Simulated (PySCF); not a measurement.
CCl2F, charge +1, singlet, geometry from GFN2-xTB (a state made from the parent by changing its charge); PySCF with HF/3-21G.

Here is a job for PySCF.
```python
from pyscf import gto, scf

mol = gto.M(
    atom='''
F    -0.043466    1.567312   -0.012402
C    -0.007588    0.273610   -0.002165
Cl    1.473223   -0.422390    0.037757
Cl   -1.447533   -0.503931   -0.030427
''',
    basis='3-21g',
    charge=1,
    spin=0,
    verbose=4,
    symmetry=True,
)

mf = scf.RHF(mol)
mf.irrep_nelec = {'A1': 22, 'A2': 6, 'B1': 6, 'B2': 14}
mf.kernel()
mf.analyze()
```

The log (banner, timings and long lists left out):

```
PySCF version 2.14.0

[INPUT] verbose = 4
[INPUT] num. atoms = 4
[INPUT] num. electrons = 48
[INPUT] charge = 1
[INPUT] spin (= nelec alpha-beta = 2S) = 0
[INPUT] symmetry True subgroup None
[INPUT] Mole.unit = angstrom
[INPUT] Symbol           X                Y                Z      unit          X                Y                Z       unit  Magmom
[INPUT]  1 F     -0.043466000000   1.567312000000  -0.012402000000 AA   -0.082138835730   2.961790431744  -0.023436383397 Bohr   0.0
[INPUT]  2 C     -0.007588000000   0.273610000000  -0.002165000000 AA   -0.014339241833   0.517047964942  -0.004091257060 Bohr   0.0
[INPUT]  3 Cl     1.473223000000  -0.422390000000   0.037757000000 AA    2.783987990410  -0.798201417755   0.071350389285 Bohr   0.0
[INPUT]  4 Cl    -1.447533000000  -0.503931000000  -0.030427000000 AA   -2.735440926270  -0.952291575678  -0.057498696792 Bohr   0.0

nuclear repulsion = 205.072152781077
point group symmetry = C2v
symmetry origin: [3.08526714e-07 4.24224232e-07 7.71316786e-08]
symmetry axis x: [-0.02354018  0.0072577   0.99969655]
symmetry axis y: [0.99933847 0.02789936 0.0233292 ]
symmetry axis z: [ 0.02772158 -0.99958439  0.00790965]
num. orbitals of irrep A1 = 20
num. orbitals of irrep A2 = 3
num. orbitals of irrep B1 = 7
num. orbitals of irrep B2 = 14
number of shells = 24
number of NR pGTOs = 84
number of NR cGTOs = 44
basis = 3-21g
ecp = {}

******** <class 'pyscf.scf.hf_symm.SymAdaptedRHF'> ********
method = SymAdaptedRHF
initial guess = minao
damping factor = 0
level_shift factor = 0
DIIS = <class 'pyscf.scf.diis.CDIIS'>
diis_start_cycle = 1
diis_space = 8
diis_damp = 0
SCF conv_tol = 1e-09
SCF conv_tol_grad = None
SCF max_cycles = 50
direct_scf = True
direct_scf_tol = 1e-13
Freeze 48 electrons in irreps ['A1', 'A2', 'B1', 'B2']
    0 free electrons in irreps
Set gradient conv threshold to 3.16228e-05
Initial guess from minao.
init E= -1051.35918128897
HOMO (A2) = 0.787578373538208  LUMO (B2) = -0.424480084842847  gap/eV = -32.98179

WARN: A1 LUMO 0.0924054154547931 < system HOMO 0.787578373538208

WARN: B1 LUMO 0.0143202611872799 < system HOMO 0.787578373538208

WARN: B2 LUMO -0.424480084842847 < system HOMO 0.787578373538208

cycle= 1 E= -1048.30755470284  delta_E= 3.05  |g|= 0.94  |ddm|= 6.98
HOMO (A2) = 0.252330954614951  LUMO (B2) = -0.575984069272482  gap/eV = -22.53960

WARN: A1 LUMO -0.315840688087493 < system HOMO 0.252330954614951

WARN: B1 LUMO -0.507555145378559 < system HOMO 0.252330954614951

WARN: B2 LUMO -0.575984069272482 < system HOMO 0.252330954614951

cycle= 2 E= -1048.48670782672  delta_E= -0.179  |g|= 0.687  |ddm|= 1.84
HOMO (A2) = 0.264563648160754  LUMO (B2) = -0.553815172207478  gap/eV = -22.26922

WARN: A1 LUMO -0.191657108510794 < system HOMO 0.264563648160754

WARN: B1 LUMO -0.327342046170725 < system HOMO 0.264563648160754

WARN: B2 LUMO -0.553815172207478 < system HOMO 0.264563648160754

cycle= 3 E= -1048.59644788497  delta_E= -0.11  |g|= 0.0633  |ddm|= 0.59
HOMO (A2) = 0.278784147553344  LUMO (B2) = -0.52817710180328  gap/eV = -21.95853

WARN: A1 LUMO -0.162019160526214 < system HOMO 0.278784147553344

WARN: B1 LUMO -0.298371873293366 < system HOMO 0.278784147553344

WARN: B2 LUMO -0.52817710180328 < system HOMO 0.278784147553344

cycle= 4 E= -1048.59869291315  delta_E= -0.00225  |g|= 0.0247  |ddm|= 0.128
HOMO (A2) = 0.278610576755304  LUMO (B2) = -0.526855001222731  gap/eV = -21.91783

WARN: A1 LUMO -0.161823580771101 < system HOMO 0.278610576755304

WARN: B1 LUMO -0.298520004443731 < system HOMO 0.278610576755304

WARN: B2 LUMO -0.526855001222731 < system HOMO 0.278610576755304

cycle= 5 E= -1048.5993846093  delta_E= -0.000692  |g|= 0.0135  |ddm|= 0.0681
HOMO (A2) = 0.277937262274333  LUMO (B2) = -0.527038597873091  gap/eV = -21.90451

WARN: A1 LUMO -0.162206018204514 < system HOMO 0.277937262274333

WARN: B1 LUMO -0.297696349776304 < system HOMO 0.277937262274333

WARN: B2 LUMO -0.527038597873091 < system HOMO 0.277937262274333

cycle= 6 E= -1048.59964435845  delta_E= -0.00026  |g|= 0.00701  |ddm|= 0.0444
HOMO (A2) = 0.278526806243105  LUMO (B2) = -0.52591222282514  gap/eV = -21.88990

WARN: A1 LUMO -0.161824599955348 < system HOMO 0.278526806243105

WARN: B1 LUMO -0.297584561424192 < system HOMO 0.278526806243105

WARN: B2 LUMO -0.52591222282514 < system HOMO 0.278526806243105

cycle= 7 E= -1048.59973796878  delta_E= -9.36e-05  |g|= 0.00272  |ddm|= 0.0344
HOMO (A2) = 0.278616347810429  LUMO (B2) = -0.525739531818516  gap/eV = -21.88764

WARN: A1 LUMO -0.161715759278725 < system HOMO 0.278616347810429

WARN: B1 LUMO -0.297380836666422 < system HOMO 0.278616347810429

WARN: B2 LUMO -0.525739531818516 < system HOMO 0.278616347810429

cycle= 8 E= -1048.5997575478  delta_E= -1.96e-05  |g|= 0.000794  |ddm|= 0.0191
HOMO (A2) = 0.278595838954568  LUMO (B2) = -0.525683778940893  gap/eV = -21.88556

WARN: A1 LUMO -0.161716323896515 < system HOMO 0.278595838954568

WARN: B1 LUMO -0.297464855062067 < system HOMO 0.278595838954568

WARN: B2 LUMO -0.525683778940893 < system HOMO 0.278595838954568

cycle= 9 E= -1048.59975893869  delta_E= -1.39e-06  |g|= 0.000152  |ddm|= 0.0056
HOMO (A2) = 0.278598918540395  LUMO (B2) = -0.525690009841731  gap/eV = -21.88582

WARN: A1 LUMO -0.161700375414862 < system HOMO 0.278598918540395

WARN: B1 LUMO -0.29747387053302 < system HOMO 0.278598918540395

WARN: B2 LUMO -0.525690009841731 < system HOMO 0.278598918540395

cycle= 10 E= -1048.59975896681  delta_E= -2.81e-08  |g|= 4.43e-05  |ddm|= 0.000631
HOMO (A2) = 0.278598310845965  LUMO (B2) = -0.525686962166391  gap/eV = -21.88572

WARN: A1 LUMO -0.16169918000523 < system HOMO 0.278598310845965

WARN: B1 LUMO -0.297474380430437 < system HOMO 0.278598310845965

WARN: B2 LUMO -0.525686962166391 < system HOMO 0.278598310845965

cycle= 11 E= -1048.59975896847  delta_E= -1.66e-09  |g|= 1.12e-05  |ddm|= 0.000147
HOMO (A2) = 0.278599001270366  LUMO (B2) = -0.525686514529924  gap/eV = -21.88572

WARN: A1 LUMO -0.161697892060277 < system HOMO 0.278599001270366

WARN: B1 LUMO -0.297473591605402 < system HOMO 0.278599001270366

WARN: B2 LUMO -0.525686514529924 < system HOMO 0.278599001270366

cycle= 12 E= -1048.59975896858  delta_E= -1.06e-10  |g|= 3.32e-06  |ddm|= 3.4e-05
HOMO (A2) = 0.278598777220991  LUMO (B2) = -0.525686778873454  gap/eV = -21.88572

WARN: A1 LUMO -0.1616985552568 < system HOMO 0.278598777220991

WARN: B1 LUMO -0.297474371716346 < system HOMO 0.278598777220991

WARN: B2 LUMO -0.525686778873454 < system HOMO 0.278598777220991

Extra cycle  E= -1048.59975896859  delta_E= -5.91e-12  |g|= 1.71e-06  |ddm|= 4.68e-06
converged SCF energy = -1048.59975896859
**** SCF Summaries ****
Total Energy =                       -1048.599758968587139
Nuclear Repulsion Energy =             205.072152781076511
One-electron Energy =                -1842.814898603925485
Two-electron Energy =                  589.142986854261721
Two-electron Coulomb Energy =          658.602666079864093
DFT Exchange-Correlation Energy =      -69.459679225602372
HOMO-LUMO gap [eV] =                   -21.885724737196323
Wave-function symmetry = A1
occupancy for each irrep:     A1   A2   B1   B2
                              11    3    3    7
**** MO energy ****
MO #1 (B2 #1), energy= -104.497042434952 occ= 2
MO #2 (A1 #1), energy= -104.496786216165 occ= 2
MO #3 (A1 #2), energy= -26.6006325795042 occ= 2
MO #4 (A1 #3), energy= -11.8416897249076 occ= 2
MO #5 (B2 #2), energy= -10.9162843194648 occ= 2
MO #6 (A1 #4), energy= -10.9154056496527 occ= 2
MO #7 (B2 #3), energy= -8.3766788170033 occ= 2
MO #8 (A1 #5), energy= -8.37645342457203 occ= 2
MO #9 (B2 #4), energy= -8.37344991381093 occ= 2
MO #10 (A1 #6), energy= -8.37327965776891 occ= 2
MO #11 (A2 #1), energy= -8.36886462724437 occ= 2
MO #12 (B1 #1), energy= -8.36875547598798 occ= 2
MO #13 (A1 #7), energy= -2.04394448310651 occ= 2
MO #14 (A1 #8), energy= -1.62220664604457 occ= 2
MO #15 (B2 #5), energy= -1.52227634928509 occ= 2
MO #16 (A1 #9), energy= -1.20443972986754 occ= 2
MO #17 (B2 #6), energy= -1.09952215892332 occ= 2
MO #18 (A1 #10), energy= -1.06852197844029 occ= 2
MO #19 (B1 #2), energy= -1.06631423575765 occ= 2
MO #20 (B2 #7), energy= -0.9339347308176 occ= 2
MO #21 (B1 #3), energy= -0.88084812603909 occ= 2
MO #22 (A2 #2), energy= -0.821424128791078 occ= 2
MO #23 (A1 #11), energy= -0.774306343963953 occ= 2
MO #24 (A2 #3), energy= 0.278598777220991 occ= 2
MO #25 (B2 #8), energy= -0.525686778873454 occ= 0
MO #26 (B1 #4), energy= -0.297474371716346 occ= 0
MO #27 (A1 #12), energy= -0.1616985552568 occ= 0
MO #28 (B2 #9), energy= -0.0336306860902202 occ= 0
MO #29 (A1 #13), energy= 0.0361208844493031 occ= 0
MO #30 (A1 #14), energy= 0.269324572770073 occ= 0
MO #31 (B1 #5), energy= 0.377968355899415 occ= 0
MO #32 (B2 #10), energy= 0.388985679274316 occ= 0
 ** Mulliken pop on meta-lowdin orthogonal AOs  **
 ** Mulliken pop  **
 ** Mulliken atomic charges  **
charge of    0F =     -0.07047
charge of    1C =      0.46115
charge of    2Cl =      0.30466
charge of    3Cl =      0.30466

WARN: System has nonzero charge 1; the dipole moment is origin-dependent.
Location of origin: [0. 0. 0.]

Dipole moment(X, Y, Z, Debye):  0.00571, -0.20579,  0.00163
```
